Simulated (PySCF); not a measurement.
CH2F3GeS (doublet state).
Cartesian coordinates in Å at the GFN2-xTB level; atoms count from 1:
```
atom  x, y, z in Å
F1    -1.666   -1.068    0.038
C2    -1.006    0.098   -0.033
F3    -1.441    0.855    0.984
F4    -1.392    0.696   -1.169
Ge5    1.001   -0.207    0.035
S6     2.000    1.697   -0.088
H7     1.230   -0.937    1.336
H8     1.284   -1.125   -1.128
```

The species is `F[C](F)(F)[GeH2][S]` [radical].

The calculation used UKS B3LYP, def2-TZVP with uncontracted s and p shells and three added tight s functions on Ge, pcH-1 on C F H S, non-relativistic, mean-field spin-orbit, GIAO in PySCF 2.14.0. Geometry: GFN2-xTB; no solvent, vibrations or thermal averaging. Scalar relativity, which matters for contact couplings of copper and heavier atoms, is left out. Couplings are sensitive to structure, and on GFN2-xTB geometries they can be far from those on DFT ones, by a factor of two or more for some ions and for spin on atoms past the first row.

Output of the driver script. Atoms in this output count from 0.

```
UKS, coarse grid
  cycle   1  E = -2813.84440897  |g| = 1.48e+00
  cycle   2  E = -2813.40787824  |g| = 1.55e+00
  cycle   3  E = -2814.00715717  |g| = 4.52e-01
  cycle   4  E = -2814.08354648  |g| = 1.28e-01
  cycle   5  E = -2814.08952240  |g| = 3.08e-02
  cycle   6  E = -2814.08981869  |g| = 1.21e-02
  cycle   7  E = -2814.08987555  |g| = 3.91e-03
  cycle   8  E = -2814.08988570  |g| = 1.62e-03
  cycle   9  E = -2814.08988820  |g| = 7.25e-04
UKS, final grid
  cycle   1  E = -2814.09001083  |g| = 6.02e-04
  cycle   2  E = -2814.09001078  |g| = 8.21e-04
  cycle   3  E = -2814.09001103  |g| = 9.78e-05
  cycle   4  E = -2814.09001104  |g| = 4.86e-05
  cycle   5  E = -2814.09001104  |g| = 2.79e-05
E = -2814.09001104 Eh   <S^2> = 0.7531 (exact 0.7500)
g shifts (ppm)      1          2          3
  rmc          -227       -227       -227
  gc             -8         60         51
  oz_so         -58      31169    2446525
  total        -289      31003    2446356
hyperfine (MHz)  atom isotope    a_iso     a_fc   dipolar eigenvalues
    0   19F      15.65      15.65    -20.62    -20.12     40.74
    1   13C      70.42      70.42     -5.86     -5.31     11.17
    2   19F       2.08       2.08    -12.47     -9.20     21.67
    3   19F       2.03       2.03    -12.44     -9.16     21.59
    4  73Ge      15.31      15.31     -0.89      0.39      0.50
    5   33S      10.51      10.51    -85.25    -84.00    169.25
    6    1H      17.11      17.11     -2.19     -1.74      3.93
    7    1H      17.32      17.32     -2.19     -1.74      3.92
```

**Question.** The SCF converged. Why should these EPR parameters still be doubted?

**Answer.** The largest g shift is +2.446, past the limit of 0.4 at which the run flags a species with elements past argon. The orbital-Zeeman/spin–orbit term is second order, a sum of spin–orbit matrix elements over excitation energies, so it grows and becomes less reliable as an excited state comes close; a shift this large should be checked with a method that treats spin–orbit coupling variationally or among several states. The contact and dipolar couplings don't rest on that expansion, but they belong to the state that the SCF found, and a close-lying state with the spin in another orbital would have other couplings; no stability test was run. The run left out the spin–orbit part of the hyperfine coupling.

**Question.** Where is the spin in this solution (atoms counted from 1)?

**Answer.** The largest Mulliken spin population is on S6 (+0.94). ⟨S²⟩ = 0.7531 against the exact 0.7500, so spin contamination is small. 

**Question.** Average a_iso over equivalent nuclei, turn it into first-order splittings with g = 2.0023, and give the multiplets for abundant isotopes (0.05 mT or more).

**Answer.** 
```
nuclei (from 1)  isotope    I         position  a_iso (MHz)  |a| (mT)      splits into
          H7/H8       1H  1/2  2 bonds from S6         17.2      0.61    1:2:1 triplet
       F1/F3/F4      19F  1/2  3 bonds from S6          6.6      0.24  1:3:3:1 quartet
```

Nuclei that the bonding pattern makes equivalent are averaged, as if the motion that swaps them (rotation, inversion, ring flip) were fast. The three 19F nuclei of mean +6.6 MHz run from 2.0 to 15.7 MHz in the frozen geometry.

Timing: the PySCF run behind this (8 atoms in its input) took 2.8 min on one thread of Intel Xeon at 2.5 GHz, with a peak memory of 1.1 GiB. The host was shared with other jobs, which can slow a run.
